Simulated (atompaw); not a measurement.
How hard is this Th (Z = 90) PAW (atompaw) potential?

atompaw 4.2.0.5 input, output lines left out:

```
Th 90
GGA-PBE scalarrelativistic loggrid 2001 logderivrange -6 5 276
7 7 6 5 0 0
7 0 1.5
7 1 0
6 2 2
5 3 0
0 0 0
c
c
c
c
c
v
v
c
c
c
c
v
v
c
c
c
v
c
v
3
3.00 2.20 2.45 2.90
n
n
y
-0.1
n
y
1.65
n
custom rrkj vanderbiltortho sinc
4 0 troulliermartins
2.80
2.80
2.75
2.50
3.00
3.00
3.00
1.50
```

The pseudo-atom Hamiltonian at the reference potential is diagonalised in spherical Bessel functions j_l(qr) that vanish at 20 bohr, with q² up to the cutoff. All-electron valence levels (Ry): 6s -3.5846, 7s -0.5046, 6p -1.9265, 7p -0.2416, 6d -0.4242, 5f -0.4905.

Task: How do the lowest levels (Ry) of each channel move with the cutoff, and are there ghosts?

Result:

| cutoff (Ry) | s #1 | s #2 | s #3 | s #4 | p #1 | p #2 | d #1 | d #2 | f #1 | Σ f·Δε (mRy) |
| --- | --- | --- | --- | --- | --- | --- | --- | --- | --- | --- |
| 8 | -3.5843 | -0.5009 | -0.0982 | 0.0289 | -1.9188 | -0.2336 | -0.4198 | -0.0459 | -0.4195 | 61.7 |
| 10 | -3.5843 | -0.5041 | -0.0988 | 0.0283 | -1.9253 | -0.2373 | -0.4236 | -0.0463 | -0.4681 | 9.9 |
| 12 | -3.5844 | -0.5044 | -0.1070 | -0.0969 | -1.9263 | -0.2396 | -0.4241 | -0.0463 | -0.4857 | 2.6 |
| 18 | -3.5846 | -3.0076 | -0.5045 | -0.0990 | -1.9265 | -0.2415 | -0.4242 | -0.0463 | -0.4903 | 0.8 |
| 21 | -3.5846 | -3.4407 | -0.5046 | -0.0991 | -1.9265 | -0.2415 | -0.4242 | -0.0463 | -0.4904 | 0.3 |
| 25 | -3.6395 | -3.5846 | -0.5046 | -0.0991 | -1.9265 | -0.2415 | -0.4242 | -0.0463 | -0.4905 | 0.3 |
| 400 | -3.7263 | -3.5846 | -0.5046 | -0.0991 | -1.9265 | -0.2416 | -0.4242 | -0.0463 | -0.4905 | 0.0 |

Result: ghost state, extra bound levels that the all-electron valence spectrum of the same l lacks: s at -50.7 eV (a true bound ghost makes a file unfit for plane-wave use); 10 mRy is reached at 10 Ry and 1 mRy at 18 Ry.

The atompaw run behind this took 11 s (wall time) on one thread (processor not recorded).
